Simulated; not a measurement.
Trend from V+ to Db+: ionisation energy by Delta-SCF between NIST ground configurations, and size. Calculated with a radial shooting solver on a logarithmic mesh with Libxc functionals: Dirac Kohn-Sham, LDA (Slater exchange, Perdew-Wang correlation), spin-unpolarised, spherical densities, point nucleus; open shells fill j = l - 1/2 first.

\begin{tabular}{lrrrrrr}
species & configuration & IE (eV) & NIST (eV) & kind & outermost & <r> outermost (bohr) \\ \hline
V+ & [Ar] 3d4 & 15.119 & 14.63 & exp. & 3d3/2 & 1.55 \\
Nb+ & [Kr] 4d4 & 14.313 & 14.320 & semi-emp. & 4d3/2 & 2.05 \\
Ta+ & [Xe] 4f14 5d3 6s1 & 15.188 & 16.2 & semi-emp. & 6s1/2 & 3.06 \\
Db+ & [Rn] 5f14 6d2 7s2 & 17.150 & 14 & theory & 7s1/2 & 2.90 \\
\end{tabular}

Reference values: NIST Atomic Spectra Database (exp. = measured, semi-emp. = semi-empirical, theory = theoretical value adopted there). Spin polarisation and multiplet splitting are left out, so open shells lie too high by an amount that depends on their filling.

Beside tabulated values, note that spin-unpolarised runs miss the spin-polarisation part of the exchange energy of open shells.

Run times: 8 timed runs behind this took 0.09 to 0.26 s of wall time each (median 0.17 s), on one thread (processor not recorded).
